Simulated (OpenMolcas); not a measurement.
Rn⁴⁺: CASPT2 settings compared

* Program: OpenMolcas
* Basis: ANO-RCC-VQZP [9s8p6d4f3g]
* Scalar Hamiltonian: DKH2, point nucleus
* Active space: 4 electrons in 4 orbitals (6s 6p)
* State averaging: 2S+1 = 3 even, 3 roots; 2S+1 = 1 even, 6 roots kept (CI in the orbitals of an earlier block); 2S+1 = 3 odd, 9 roots; 2S+1 = 5 odd, 1 root kept (CI in the orbitals of an earlier block); 2S+1 = 1 odd, 8 roots kept (CI in the orbitals of an earlier block)
* Spin-orbit coupling: RASSI with atomic mean-field integrals over the reference wave functions, term energies averaged over their components

Methods on the same reference wave functions:
A. CASSCF
B. SS-CASPT2, IPEA 0.3 Eh, no level shift (closed shells correlated: 5d)
C. SS-CASPT2, IPEA 0.4 Eh, sigma1 regulariser 0.4 Eh (closed shells correlated: 4f 5s 5p 5d)
D. XMS-CASPT2, IPEA 0.6 Eh, imaginary shift 0.15 Eh (closed shells correlated: 4f 5s 5p 5d)

Energies in cm⁻¹ above 6s² 6p² ³P₀.

```csv
Level,A,B,C,D
6s² 6p² ³P₀,0.0,0.0,0.0,0.0
6s² 6p² ³P₁,28797,28970,29060,28920
6s² 6p² ¹S₀,84135,83630,83360,83780
6s 6p³ ⁵S°₂ [60 %],124102,131290,132800,132850
6s 6p³ ³D°₁ [58 %],157821,147730,150350,150230
6s 6p³ ³D°₂ [61 %],164003,159510,162110,162440
6s 6p³ ³D°₃,175165,166380,169750,170190
6s 6p³ ³P°₀,187615,182380,184180,183100
```

Among B to D the level of the table that moves most is 6s 6p³ ³D°₃, by 3800 cm-1 (lowest in B, highest in D). Moves below CASPT2's spread within the term are not significant.

The lowest spin-free term lies below A's lowest term by 0.510 hartree in B, 0.899 hartree in C, 0.898 hartree in D.

Term energies are means over components that CASPT2 splits; among the terms shown or strongly mixed into the levels shown the widest spread is 4300 cm-1 (6s 6p³ ³D°, D). Over all roots computed the reference weight is 0.79 to 0.94 in B, 0.86 to 0.92 in C, 0.85 to 0.92 in D; the roots of lowest weight are the least certain, and an intruder state may touch them. Terms from blocks run as CI alone lack orbitals of their own. Terms of s pⁿ other than that of highest spin mix with s² pⁿ⁻² d, which this space lacks; all of them can be thousands of cm-1 off, and some have no real level of that name. Spin-orbit splittings of 6p shells tend to come out small when the coupling is added on scalar orbitals. Levels of configurations outside the active space are missing. The table leaves out levels that lie high or whose names do not pair safely across all columns.

A share in square brackets marks a mixed level and gives the weight of the term that names it, the lowest over the columns. ° marks odd parity.

Time and hardware: 4 timed runs behind this needed 13 to 27 s of wall time each, on one thread (processor not recorded). Launch command: `OMP_NUM_THREADS=1 MOLCAS_MEM=2252 MOLCAS_PROJECT=a pymolcas a.inp > a.log`.
